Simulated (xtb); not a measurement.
xtb input (GFN2-xTB):

```bash
xtb mol.xyz --gfn 2 --sp --chrg 0 --uhf 1
```
mol.xyz:
```
3

La     0.11213516    -0.10382619     0.13943603
O      1.06146195     0.53346700    -1.54983025
O     -1.86042500     0.20629463     0.55634853
```

Output:

```
           -------------------------------------------------
          |                Calculation Setup                |
           -------------------------------------------------

           -------------------------------------------------
          |                 G F N 2 - x T B                 |
           -------------------------------------------------

        Reference                      10.1021/acs.jctc.8b01176
      * Hamiltonian:
        H0-scaling (s, p, d)           1.850000    2.230000    2.230000
        zeta-weighting                 0.500000
      * Dispersion:
        s8                             2.700000
        a1                             0.520000
        a2                             5.000000
        s9                             5.000000
      * Repulsion:
        kExp                           1.500000    1.000000
        rExp                           1.000000
      * Coulomb:
        alpha                          2.000000
        third order                    shell-resolved
        anisotropic                    true
        a3                             3.000000
        a5                             4.000000
        cn-shift                       1.200000
        cn-exp                         4.000000
        max-rad                        5.000000

          ...................................................
          :                      SETUP                      :
          :.................................................:
          :  # basis functions                  18          :
          :  # atomic orbitals                  17          :
          :  # shells                            7          :
          :  # electrons                        15          :
          :  max. iterations                   250          :
          :  Hamiltonian                  GFN2-xTB          :
          :  restarted?                      false          :
          :  GBSA solvation                  false          :
          :  PC potential                    false          :
          :  electronic temp.          300.0000000     K    :
          :  accuracy                    1.0000000          :
          :  -> integral cutoff          0.2500000E+02      :
          :  -> integral neglect         0.1000000E-07      :
          :  -> SCF convergence          0.1000000E-05 Eh   :
          :  -> wf. convergence          0.1000000E-03 e    :
          :  Broyden damping             0.4000000          :
          :  net charge                          0          :
          :  unpaired electrons                  1          :
          ...................................................

 iter      E             dE          RMSdq      gap      omega  full diag
   1      2.1040129  0.210401E+01  0.733E+01    2.40       0.0  T
   2     -7.7298020 -0.983381E+01  0.362E+01   20.18       1.0  T
   3     -8.0747309 -0.344929E+00  0.245E+01   11.40       1.0  T
   4     -8.0384205  0.363104E-01  0.251E+01   12.01       1.0  T
   5     -8.1137663 -0.753459E-01  0.247E+01   11.33       1.0  T
   6      3.8079298  0.119217E+02  0.740E+01    2.93       1.0  T
[...]
         7        1.7684           -0.4557447             -12.4014
         8        1.2320           -0.4534684             -12.3395 (HOMO)
         9                         -0.4038325             -10.9888 (LUMO)
        10                         -0.3716700             -10.1137
        11                         -0.3716468             -10.1130
        12                         -0.3698433             -10.0639
        13                         -0.3502646              -9.5312
       ...                                ...                  ...
        17                          0.2250189               6.1231
      -------------------------------------------------------------
                  HL-Gap            0.0496360 Eh            1.3507 eV
             Fermi-level           -0.4416073 Eh          -12.0167 eV

 SCC (total)                   0 d,  0 h,  0 min,  0.013 sec
 SCC setup                      ...        0 min,  0.000 sec (  1.156%)
 Dispersion                     ...        0 min,  0.000 sec (  0.303%)
 classical contributions        ...        0 min,  0.000 sec (  0.339%)
 integral evaluation            ...        0 min,  0.001 sec (  5.113%)
 iterations                     ...        0 min,  0.011 sec ( 85.472%)
 molecular gradient             ...        0 min,  0.001 sec (  5.581%)
 printout                       ...        0 min,  0.000 sec (  1.822%)

         :::::::::::::::::::::::::::::::::::::::::::::::::::::
         ::                     SUMMARY                     ::
         :::::::::::::::::::::::::::::::::::::::::::::::::::::
         :: total energy              -9.132243506905 Eh    ::
         :: gradient norm              0.013606749476 Eh/a0 ::
         :: HOMO-LUMO gap              1.350663580201 eV    ::
         ::.................................................::
         :: SCC energy                -9.142956096324 Eh    ::
         :: -> isotropic ES            0.048910702782 Eh    ::
         :: -> anisotropic ES          0.013068934530 Eh    ::
         :: -> anisotropic XC         -0.016031751121 Eh    ::
         :: -> dispersion             -0.001550836295 Eh    ::
         :: repulsion energy           0.010712589419 Eh    ::
         :: add. restraining           0.000000000000 Eh    ::
         :: total charge               0.000000000205 e     ::
         :::::::::::::::::::::::::::::::::::::::::::::::::::::

           -------------------------------------------------
          |                Property Printout                |
           -------------------------------------------------

    * Orbital Energies and Occupations

         #    Occupation            Energy/Eh            Energy/eV
      -------------------------------------------------------------
         1        2.0000           -0.7229465             -19.6724
         2        2.0000           -0.6898896             -18.7729
         3        2.0000           -0.5172434             -14.0749
         4        2.0000           -0.4719738             -12.8431
         5        2.0000           -0.4655008             -12.6669
         6        1.9996           -0.4621391             -12.5754
         7        1.7684           -0.4557447             -12.4014
         8        1.2320           -0.4534684             -12.3395 (HOMO)
         9                         -0.4038325             -10.9888 (LUMO)
        10                         -0.3716700             -10.1137
        11                         -0.3716468             -10.1130
        12                         -0.3698433             -10.0639
        13                         -0.3502646              -9.5312
        14                         -0.2963975              -8.0654
Note: The following floating-point exceptions are signalling: IEEE_DENORMAL
normal termination of xtb
        15                         -0.0271620              -0.7391
        16                          0.0678434               1.8461
        17                          0.2250189               6.1231
      -------------------------------------------------------------
                  HL-Gap            0.0496360 Eh            1.3507 eV
             Fermi-level           -0.4416073 Eh          -12.0167 eV

     #   Z          covCN         q      C6AA      α(0)
     1  57 La       1.351     0.684  1841.168   163.348
     2   8 O        0.676    -0.342    20.631     6.085
     3   8 O        0.676    -0.342    20.631     6.085

 Mol. C6AA /au·bohr⁶  :       2534.676984
 Mol. C8AA /au·bohr⁸  :     529174.996023
 Mol. α(0) /au        :        175.518095

Wiberg/Mayer (AO) data.
largest (>0.10) Wiberg bond orders for each atom

 ---------------------------------------------------------------------------
     #   Z sym  total        # sym  WBO       # sym  WBO       # sym  WBO
 ---------------------------------------------------------------------------
     1  57 La   2.843 --     2 O    1.422     3 O    1.422
     2   8 O    1.836 --     1 La   1.422     3 O    0.414
     3   8 O    1.836 --     1 La   1.422     2 O    0.414
 ---------------------------------------------------------------------------

Topologies differ in total number of bonds
Writing topology from bond orders to xtbtopo.mol

molecular dipole:
                 x           y           z       tot (Debye)
 q only:        0.662      -0.613       0.823
   full:        1.130      -1.046       1.405       5.299
molecular quadrupole (traceless):
                xx          xy          yy          xz          yz          zz
 q only:       -3.756      -0.377       4.048       4.970       1.252      -0.291
  q+dip:       -4.632      -0.553       4.950       6.232       1.428      -0.318
   full:       -7.131      -0.590       7.742       9.289       2.542      -0.611

           -------------------------------------------------
          | TOTAL ENERGY               -9.132243506905 Eh   |
          | GRADIENT NORM               0.013606749476 Eh/α |
          | HOMO-LUMO GAP               1.350663580201 eV   |
           -------------------------------------------------

------------------------------------------------------------------------
------------------------------------------------------------------------
 total:
 SCF:
```
